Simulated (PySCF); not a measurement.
Job file and geometry (Å, from GFN2-xTB) of an NMR shielding run on SMILES C#C[Si@@H]1CO[Si@@H](O[SiH3])O1, C3H8O3Si3, GIAO PBE0/pcSseg-1 NMR shielding, non-relativistic, gas phase in PySCF; density fitting, a coarse starting grid and PySCF grid level 2 are the driver's defaults:

```
$ OMP_NUM_THREADS=1 python probes_run.py task.json out

{"job": {"kind": "nmr", "xc": "PBE0", "basis": "pcSseg-1"}, "charge": 0, "multiplicity": 1}
C      4.229287     0.866939     0.095748
C      3.122911     0.401606     0.166865
Si     1.426915    -0.321834     0.286217
C      0.689545    -0.548488    -1.477122
O     -0.496564     0.230806    -1.523270
Si    -0.766127     1.270263    -0.308784
O     -2.248278     1.125436     0.286649
Si    -3.293705     0.200872     1.119888
O      0.370750     0.812090     0.785405
H      5.195034     1.279985     0.028898
H      1.297953    -1.479971     1.161681
H      1.359532    -0.191138    -2.265495
H      0.415855    -1.577284    -1.722666
H     -0.564785     2.659776    -0.646516
H     -2.835295     0.117428     2.506742
H     -4.538736     0.949341     0.972425
H     -3.371290    -1.134335     0.523426
```

Problem. Write the output of this run.

Solution. 
```
coarse grid: 16352 points
cycle   1  E = -1212.2634601829  dE =  1.428e+00  |g| = 1.189e+00  |ddm| = 4.062e+00
cycle   2  E = -1211.9248936179  dE =  3.386e-01  |g| = 1.793e+00  |ddm| = 2.229e+00
cycle   3  E = -1212.5105044234  dE = -5.856e-01  |g| = 1.272e-01  |ddm| = 1.512e+00
cycle   4  E = -1212.5135618555  dE = -3.057e-03  |g| = 5.346e-02  |ddm| = 1.606e-01
cycle   5  E = -1212.5141226054  dE = -5.607e-04  |g| = 2.471e-02  |ddm| = 5.855e-02
cycle   6  E = -1212.5142493630  dE = -1.268e-04  |g| = 6.766e-03  |ddm| = 2.034e-02
cycle   7  E = -1212.5142592595  dE = -9.896e-06  |g| = 2.559e-03  |ddm| = 5.737e-03
final grid: 146008 points
cycle   8  E = -1212.5984446240  dE = -1.077e-05  |g| = 1.348e-02  |ddm| = 2.672e-02
cycle   9  E = -1212.5983913628  dE =  5.326e-05  |g| = 2.133e-02  |ddm| = 2.165e-02
cycle  10  E = -1212.5984760328  dE = -8.467e-05  |g| = 2.698e-03  |ddm| = 1.396e-02
cycle  11  E = -1212.5984778047  dE = -1.772e-06  |g| = 5.158e-04  |ddm| = 1.951e-03
cycle  12  E = -1212.5984778645  dE = -5.977e-08  |g| = 1.361e-04  |ddm| = 4.556e-04
cycle  13  E = -1212.5984778682  dE = -3.723e-09  |g| = 4.050e-05  |ddm| = 1.216e-04
cycle  14  E = -1212.5984778684  dE = -2.487e-10  |g| = 1.454e-05  |ddm| = 3.746e-05
converged SCF energy = -1212.5984778684

GIAO shielding tensors (ppm)
atom      isotropic    diamagn.    paramagn.     s11        s22        s33       span
  0 C       83.375     260.547    -177.172      0.897      2.733    246.496    245.599
  1 C       97.686     259.292    -161.606      1.101      1.716    290.239    289.138
  2 Si     383.103     881.394    -498.291    357.257    369.842    422.212     64.955
  3 C      128.599     251.544    -122.945     95.308    110.212    180.278     84.970
  4 O      297.165     398.194    -101.030    229.911    303.961    357.622    127.712
  5 Si     398.842     883.039    -484.197    381.290    397.018    418.219     36.929
  6 O      283.397     400.594    -117.198    259.275    291.580    299.335     40.060
  7 Si     392.705     879.363    -486.657    357.674    360.478    459.965    102.291
  8 O      252.643     401.753    -149.110    203.907    271.591    282.431     78.524
  9 H       29.685      32.867      -3.182     24.637     24.782     39.636     14.999
 10 H       26.542      29.555      -3.014     22.503     24.741     32.381      9.878
 11 H       27.647      29.916      -2.269     23.250     25.840     33.851     10.600
 12 H       27.561      30.857      -3.296     23.147     26.138     33.397     10.250
 13 H       27.365      30.011      -2.645     23.163     24.874     34.060     10.897
 14 H       26.504      29.507      -3.002     22.816     25.339     31.358      8.542
 15 H       26.624      27.508      -0.884     22.806     24.693     32.373      9.566
 16 H       26.566      30.080      -3.515     22.842     25.580     31.275      8.432
```

Size and cost of the density-fitted run: 214 basis functions, 68 s wall time on 1 thread of an Arm Neoverse N1, shared host; peak memory 0.88 GiB.
